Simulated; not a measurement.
The radon ion Rn16+, configuration [Xe] 4f14 5d2.

Calculated with a radial shooting solver on a logarithmic mesh with Libxc functionals: scalar-relativistic Kohn-Sham, PBE, spin-unpolarised, spherical densities, point nucleus.

Energy parts (hartree):
part                       energy
total                 -23472.7207
kinetic                26952.8544
electron-nucleus      -58084.6321
Hartree                 8066.4216
exchange-correlation    -407.3645

Orbitals (lengths in bohr, moments of r in powers of bohr):
orbital  occ.  eigenvalue (hartree)       <r^4>
1s          2             -3637.537   2.776e-07
2s          2             -672.2526  0.00003924
2p          6             -571.6171  0.00003374
3s          2             -173.7930    0.001395
3p          6             -145.3449    0.001595
3d         10             -118.1917    0.001224
4s          2             -50.28189     0.02922
4p          6             -40.94782     0.03948
4d         10             -30.72352     0.05064
4f         14             -19.57631     0.06463
5s          2             -18.42345      0.5082
5p          6             -15.46410      0.7550
5d          2             -12.02899       1.259
6s          0              -9.37560       5.339
6p          0              -8.21179       7.714

The highest occupied level is 5d at -327.33 eV. The density falls to 0.001 e/bohr^3 at r = 1.95 bohr.

Run time: the calculation behind this took 0.22 s (wall time) on one thread (processor not recorded).
